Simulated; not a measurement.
Reactions of `B[SiH2]O[SiH2]F`.

Computed with an electronic-structure code on PBE0-D4/def2-TZVP structures; ΔE is electronic, products minus reactants. CCSD(T)/CBS adds triple-zeta CCSD(T) − MP2 to the extrapolated MP2 energy (def2 sets, frozen cores). This one scheme is used for every species. Functionals use def2-TZVPP. For Br, Se outer-core shells are correlated without core-valence functions, which leaves a few kJ/mol of doubt a bond. Scalar relativity is left out up to krypton. One conformer a species, not always the lowest.

| reaction | CCSD/CBS(def2) (kJ/mol) | ωB97M-V (kJ/mol) | r2SCAN-D4 (kJ/mol) | PBE-D4 (kJ/mol) |
| --- | --- | --- | --- | --- |
| `B[SiH2]O[SiH2]F` + `CBr` → `BBr` + `C[SiH2]O[SiH2]F` | -180 | -182 | -181 | -172 |
| `B[SiH2]O[SiH2]F` + `CO[SiH](F)S` → `CO[SiH](F)S[SiH2]F` + `B[SiH2]O` | 65 | 59 | 54 | 42 |
| `B[SiH2]O[SiH2]F` + `N[SiH](O)F` → `O[SiH](F)N[SiH2]F` + `B[SiH2]O` | 60 | 56 | 57 | 50 |
| `B[SiH2]O[SiH2]F` + `CC` → `F[SiH3]` + `B[SiH2]OCC` | 218 | 212 | 213 | 200 |
| `B[SiH2]O[SiH2]F` + `Cl[SiH2][SeH]` → `B[Se][SiH2]Cl` + `F[SiH2]O[SiH3]` | -115 | -115 | -117 | -114 |
| `B[SiH2]O[SiH2]F` + `[SiH3]P` → `F[SiH2]P[SiH3]` + `B[SiH2]O` | 112 | 107 | 102 | 85 |
| `B[SiH2]O[SiH2]F` + `N=C(O)Cl` → `BOC(=N)Cl` + `F[SiH2]O[SiH3]` | -126 | -128 | -119 | -112 |
| `B[SiH2]O[SiH2]F` + `C[Si](O)(O)O` → `BO[Si](C)(O)O` + `F[SiH2]O[SiH3]` | -161 | -165 | -160 | -151 |
| `B[SiH2]O[SiH2]F` + `CC[SiH2]F` → `F[SiH2][SiH2]F` + `B[SiH2]OCC` | 237 | 234 | 226 | 204 |
| `B[SiH2]O[SiH2]F` + `C=N` → `B[SiH2]N=C` + `O[SiH2]F` | 71 | 67 | 65 | 57 |

(1) Give the CCSD(T)/CBS values in the same order. (An estimate is asked.)

Largest T1 diagnostic: 0.014, for `BOC(=N)Cl`.

Results:

(1) The program gave: -181, 60, 57, 216, -119, 107, -127, -161, 234, 69 kJ/mol.

Wall-clock times of runs on species here (4 to 14 atoms): PBE-D4/def2-TZVPP single point (26 runs), 0.65 to 5.5 s each on 2 to 4 threads, plus one NVIDIA H100 GPU for 3 of the runs; PBE0-D4/def2-TZVP vibrational analysis (20 runs), 7.5 s to 4.7 min each on 2 to 4 threads, plus one NVIDIA H100 GPU for one of the runs. They ran on various AMD EPYC, Arm Neoverse and Intel Xeon processors (where recorded). Some hosts and some GPUs were shared with other jobs. The program was a development build.
